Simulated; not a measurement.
Consider the silylene loss: `CO[Si](N)(F)[SiH3]` → `CO[SiH](N)F` + `[SiH2]`.

Computed with an electronic-structure code on PBE0-D4/def2-TZVP structures; ΔE is electronic, products minus reactants. CBS: MP2 limit from def2 TZ/QZ plus the TZ coupled-cluster correction, frozen cores. This one scheme is used for every species. Functionals use def2-TZVPP. B3LYP here is the variant with VWN-RPA as its local correlation; programs differ in this. One conformer a species, not always the lowest.

`CO[Si](N)(F)[SiH3]`:

Z-matrix (Å, degrees):
```
C
O 1 1.414
H 1 1.094 2 111.5
H 1 1.091 2 108.3 3 120.0
H 1 1.093 2 110.3 3 -121.1
Si 2 1.627 1 126.0 3 34.7
F 6 1.603 2 111.5 1 65.4
N 6 1.705 2 110.7 1 -49.0
Si 6 2.335 2 104.8 1 -176.8
H 8 1.006 6 121.8 2 -61.5
H 8 1.007 6 120.5 2 147.3
H 9 1.489 6 109.3 2 66.3
H 9 1.487 6 112.0 2 -54.3
H 9 1.489 6 109.9 2 -175.3
```

`CO[SiH](N)F`:

Z-matrix (Å, degrees):
```
C
O 1 1.411
H 1 1.091 2 108.1
H 1 1.094 2 111.6 3 -119.6
H 1 1.095 2 111.1 3 118.9
Si 2 1.626 1 125.0 3 170.1
F 6 1.604 2 106.8 1 -41.8
N 6 1.685 2 106.6 1 -164.8
H 6 1.478 2 114.6 1 73.5
H 8 1.005 6 122.1 2 -160.8
H 8 1.006 6 122.4 2 38.9
```

`[SiH2]`:

Z-matrix (Å, degrees):
```
Si
H 1 1.525
H 1 1.525 2 91.2
```

| level | ΔE (kJ/mol) | difference from CCSD(T)/CBS |
| --- | --- | --- |
| r2SCAN-D4 | 251.7 | 25.2 |
| PBE0-D4 | 248.1 | 21.6 |
| B3LYP-D4 | 226.9 | 0.4 |
| PBE0 | 239.4 | 12.9 |
| B3LYP | 211.5 | -15.0 |
| SCS-MP2/def2-TZVPP | 220.5 | -6.0 |
| CCSD/def2-TZVPP | 213.6 | -12.9 |
| CCSD(T)/def2-TZVPP | 219.8 | -6.7 |
| MP2/def2-QZVPP | 237.0 | 10.5 |
| HF/CBS(def2) | 196.4 | -30.1 |
| CCSD(T)/CBS | 226.5 | 0 |

Largest T1 diagnostic among the species: 0.014.

In def2-TZVPP, CCSD(T) changes the Hartree–Fock value by +23.3 kJ/mol (the triples alone add +6.2 kJ/mol) and MP2 changes it by +36.7 kJ/mol. From PBE to PBE0 (25 % exact exchange), in def2-TZVPP and without D4, ΔE moves by +3.6 kJ/mol. The D4 term adds +15.5 kJ/mol with B3LYP and +8.7 kJ/mol with PBE0; it sums over pairs of atoms, weighted by their polarisabilities, and B3LYP, whose exchange is more repulsive, gets the larger term.

CCSD(T)/CBS has its own doubt, a few kJ/mol and more with outer-core shells, so smaller differences from it don't rank the levels.

Wall-clock times of runs on species here (3 to 14 atoms): PBE0-D4/def2-TZVPP single point (3 runs), 0.25 to 3.3 s each on 2 to 4 threads, plus one NVIDIA H100 GPU for one of the runs; B3LYP-D4/def2-TZVPP single point (3 runs), 0.3 to 3.9 s each on 2 to 4 threads, plus one NVIDIA H100 GPU for one of the runs; MP2/def2-QZVPP single point (2 runs), 5.5 to 16 s each on 2 to 4 threads, plus one NVIDIA H100 GPU for one of the runs; PBE0-D4/def2-TZVP vibrational analysis (2 runs), 0.9 to 87 s each on 2 to 4 threads. The processor was AMD EPYC 7R13 (where recorded). Some hosts and some GPUs were shared, so the times are rough. The program was a development build.
